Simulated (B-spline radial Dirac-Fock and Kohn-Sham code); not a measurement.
In the model described below, an M4 (3d3/2) vacancy in the Fm³⁺ ion in the configuration [Rn] 5f11, inside a Watson sphere of charge -3 and radius 2.2 Å (a model of the Madelung potential; inside it an electron's potential energy is raised by 19.6 eV), lives for 0.14 fs, which corresponds to a natural width of 4.83 eV. Out of 1000 such holes, about 66 decay by emitting a photon, 94 by a Coster-Kronig transition that moves the hole within the M shell, and the rest by ordinary Auger emission. The strongest X-ray line is Mβ (M4-N6) (its energy is left out as unreliable), with 87 % of the radiative rate. The strongest electron group is M4-N6N7 (its energy is left out as unreliable), with 18 % of the non-radiative rate. The Coster-Kronig yields by final subshell (the deeper hole where both stay in the shell) are M5 0.094.

The run's input, task.json:

```json
{"items": [{
  "Z": 100,
  "q": 3,
  "cfg": [[1, 0, 2], [2, 0, 2], [2, 1, 6], [3, 0, 2], [3, 1, 6], [3, 2, 10], [4, 0, 2], [4, 1, 6], [4, 2, 10], [4, 3, 14], [5, 0, 2], [5, 1, 6], [5, 2, 10], [5, 3, 11], [6, 0, 2], [6, 1, 6]],
  "A": 257,
  "rrms": 5.8852,
  "watson": [-3, 2.2],
  "do": ["binding", "quiet", "decay"],
  "holes": ["K", "L1", "L2", "L3", "M1", "M2", "M3", "M4", "M5", "N1", "N2", "N3", "N4", "N5", "N6", "N7"]
}]}
```

Command: `python xray_run.py task.json out`

Calculated with an atomic code on a B-spline grid, using independent-particle rates on relativistic LDA orbitals of the hole state (multipoles up to L = 3, Coulomb Auger matrix elements, transition energies from Dirac-Fock).
